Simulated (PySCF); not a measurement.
## Ionisation energy of Sg⁷⁴⁺ by level of theory

Sg⁷⁴⁺ [Ar] 3d10 4s2 4p2 [4p1/2^2, M_J = 0] → Sg⁷⁵⁺ [Ar] 3d10 4s2 4p1 [4p1/2^1, M_J = 1/2], as a difference of total energies. Calculation: PySCF 2.14, in an uncontracted even-tempered set (15 s from 16 bohr⁻², ratio 2.8; 14 p from 21 bohr⁻², ratio 2.8; 8 d from 37 bohr⁻², ratio 2.8; 4 f from 83 bohr⁻², ratio 3); the two-component X2C-1e Hamiltonian. Correlated levels: [Ne] frozen; the 60 highest virtual spinors dropped. "Screened" scales the spin-orbit matrix elements by Boettger's factors to mimic the two-electron term; Breit and QED terms are absent.

| method | ionisation energy (eV) |
| --- | --- |
| GHF (spin-free) | 5943.9 |
| GMP2 (spin-free) | 5945.0 |
| GHF (screened spin-orbit) | 6444.4 |
| GMP2 (screened spin-orbit) | 6446.0 |

Breit and QED terms and the two-electron picture change are absent.

The spin-free rows relax to the high-spin LS determinant and lack the spin-orbit shift.

The labels give the starting determinants; with spin-orbit coupling the two ends relaxed to ⟨J²⟩ = 0.00, ⟨L²⟩ = 1.54, ⟨S²⟩ = 1.54 and ⟨J²⟩ = 0.75, ⟨L²⟩ = 2.28, ⟨S²⟩ = 1.03.

For comparison: 6460 ± 90 eV (theoretical estimate listed by NIST; NIST Atomic Spectra Database, ionization energies).
